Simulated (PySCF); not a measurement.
A species of formula C3H3Cl2FSi has this rotational fingerprint, computed with B3LYP/def2-SVPD in PySCF (dipole) on a GFN2-xTB geometry, gas phase:

| Property | Result |
| --- | --- |
| Rotational constants | A = 1804, B = 1090, C = 1045 MHz |
| Dipole components | \|μa\| = 2.34 D, \|μb\| = 0.00 D, \|μc\| = 0.49 D |
| Inertial defect | -260.35 u·Å² |
| κ | -0.88 |

**Question.** Which structure is it? (One computed conformer of each.)
A. `[CH:1]#[C:2][SiH2:3][C:4]([F:5])([Cl:6])[Cl:7]` with C2–Si3–C4–F5 180°
B. `[CH:1]#[C:2][Si@H:3]([F:4])[CH:5]([Cl:6])[Cl:7]` with C2–Si3–C5–Cl6 -59°
C. `[F:1][C@@H:2]1[CH:3]=[C:4]1[SiH:5]([Cl:6])[Cl:7]` with C3–C4–Si5–Cl6 -4°

**Answer.** A. It is C#C[SiH2]C(F)(Cl)Cl, an asymmetric top, point group Cs. The candidates at the same level (rigid rotor, commonest isotopes):

```json
{"SMILES": "C#C[SiH2]C(F)(Cl)Cl", "A (MHz)": "1804", "B (MHz)": "1090", "C (MHz)": "1045", "μa (D)": "2.34", "μb (D)": "0.00", "μc (D)": "0.49", "Δ (u·Å²)": "-260.35", "point group": "Cs", "rotor": "asymmetric top"}
{"SMILES": "F[C@@H]1C=C1[SiH](Cl)Cl", "A (MHz)": "2052", "B (MHz)": "876.3", "C (MHz)": "687.6", "μa (D)": "0.20", "μb (D)": "0.25", "μc (D)": "1.16", "Δ (u·Å²)": "-87.99", "point group": "C1", "rotor": "asymmetric top"}
{"SMILES": "C#C[Si@H](F)C(Cl)Cl", "A (MHz)": "1881", "B (MHz)": "1101", "C (MHz)": "726.9", "μa (D)": "1.93", "μb (D)": "1.14", "μc (D)": "0.20", "Δ (u·Å²)": "-32.49", "point group": "C1", "rotor": "asymmetric top"}
```

`F[C@@H]1C=C1[SiH](Cl)Cl` has C 34 % too low; `C#C[Si@H](F)C(Cl)Cl` has C 30 % too low. In the right answer the mirror of this Cs structure is the ac plane, so μb vanishes by symmetry. No structure here is proved a minimum.

Run times: 3 timed runs behind this (TDDFT B3LYP/def2-SVPD; inputs of 10 atoms) needed 30 to 35 s of wall time each, on one thread of Arm Neoverse V1 or Arm Neoverse V2. The hosts were shared with other jobs.
